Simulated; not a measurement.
The numbers below are computed, except where a source is named.
Question: Coulomb parameter of the 5d shell of the rhenium ion Re3+ in the model configuration [Xe] 4f14 5d3 6s1, as a second difference U = [E(n + 0.5) + E(n - 0.5) - 2 E(n)] / (0.5)^2 with all orbitals relaxed. "Bare": the charge of the atom changes with n. "Screened": the 6s shell takes up the change at fixed total charge, which measures U(5d,5d) + U(6s,6s) - 2 U(5d,6s). Code: a radial shooting solver on a logarithmic mesh with Libxc functionals. Model: scalar-relativistic Kohn-Sham, r2SCAN, spin-unpolarised, spherical densities, finite nucleus; meta-GGA in the generalised Kohn-Sham scheme; Fermi nuclear charge, rms radius 5.3698 fm. Estimate both.

Answer: U(bare) = 12.483 eV, U(screened by 6s) = 0.663 eV, against the Slater integral F0(5d,5d) = 15.052 eV with frozen orbitals.

Time and hardware: 5 timed runs behind this needed 0.1 s of wall time each, on one thread (processor not recorded).
